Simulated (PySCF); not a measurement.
Here is a job for PySCF.
```python
from pyscf import gto, scf, dft, solvent

mol = gto.M(
    atom='''
O    -0.46168540    1.41381257   -0.06143020
S    -0.01641528   -0.02565534   -0.00221345
O    -0.38349705   -0.82670899   -1.15698142
O    -0.67495931   -0.82754655    1.01425854
O     1.46703709    0.15744598    0.19699242
H    -1.38678335    1.66449126   -0.18551652
H     2.07426509   -0.59002988    0.27821697
''',
    basis='6-31g',
    charge=1,
    spin=1,
    verbose=4,
)

mf = dft.UKS(mol)
mf.xc = 'pbe0'
mf = mf.PCM()
mf.with_solvent.method = 'COSMO'
mf.with_solvent.eps = 78.3553
mf.kernel()
```

Problem. What does this run give for the number of basis functions, HOMO energy, total energy, <S^2>?

Solution. 
The number of basis functions comes out as 53 and the HOMO energy is -12.03 eV. The total energy is -699.030518 Ha and the <S^2> comes out as 0.759.

These values belong to the state on which the SCF converged, which isn't shown to be the lowest.
